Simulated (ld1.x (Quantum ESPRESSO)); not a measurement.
**PBEsol TM dataset for La, fully relativistic all-electron reference.**

Input for ld1.x (Quantum ESPRESSO) 7.5:

```
&input
   title='La', zed=57., rel=2, dft='PBESOL', iswitch=3,
   config='[Xe] 4f0 5d1 6s2 6p0', rel_dist='average',
   nld=7, rlderiv=2.85, eminld=-10.0, emaxld=5.0, deld=0.04
 /
 &inputp
   pseudotype=2, tm=.true., lloc=0,
   nlcc=.true., new_core_ps=.true.,
   file_pseudopw='La.UPF', file_wfcaegen='ae.wfc', file_wfcncgen='nc.wfc', file_beta='beta', file_chi='chi'
 /
4
5P  2  1   6.00   0.00  2.50  2.50  0.0
4D  3  2  10.00   0.00  0.70  0.70  0.0
4F  4  3   0.00   0.00  1.85  1.85  0.0
5S  1  0   2.00   0.00  2.60  2.60  0.0
 &test
   configts(1)='4d10 4f0 5s2 5p6 5d1 6s2 6p0'
 /
```

Command:

```bash
ld1.x < La.in > La.out
```

Resulting log (shortened: banner, matrices, multipoles, cross overlaps and the repeated all-electron block are left out):

```
[... start of the log left out ...]
     Wfc 4F LC norm =  0.99969738 SC norm =  0.00030171 missing  0.00000091

      Wfc   5P  rcut= 2.477  Using Troullier-Martins method

      Wfc   5P  rcut= 2.477  Using Troullier-Martins method

      Wfc   4D  rcut= 0.692  Using Troullier-Martins method

      Wfc   4D  rcut= 0.692  Using Troullier-Martins method

      Wfc   4F  rcut= 1.835  Using Troullier-Martins method

      Wfc   4F  rcut= 1.835  Using Troullier-Martins method

       Warning: n=3, l=2 expected 0 nodes, found 1
       Setting wfc to zero for this iteration
       (This warning will only be printed once per wavefunction)

     ------------------- End of pseudopotential generation -------------------

     Computing logarithmic derivative in   2.85970

       Warning: n=2, l=1 expected 0 nodes, found 1
       Setting wfc to zero for this iteration
       (This warning will only be printed once per wavefunction)

       Warning: n=2, l=0 expected 1 nodes, found 0
       Setting wfc to zero for this iteration
       (This warning will only be printed once per wavefunction)

 %%%%%%%%%%%%%%%%%%%%%%%%%%%%%%%%%%%%%%%%%%%%%%%%%%%%%%%%%%%%%%%%%%%%%%%%%%%%%%
     Error in routine run_pseudo (1):
     Errors in PS-KS equation
 %%%%%%%%%%%%%%%%%%%%%%%%%%%%%%%%%%%%%%%%%%%%%%%%%%%%%%%%%%%%%%%%%%%%%%%%%%%%%%

     stopping ...
```

The run stopped because the pseudo-atom solver did not find the valence states with the expected number of nodes, which is the usual sign of a ghost state.

The run took about 0.82 s on one core of a shared server CPU.
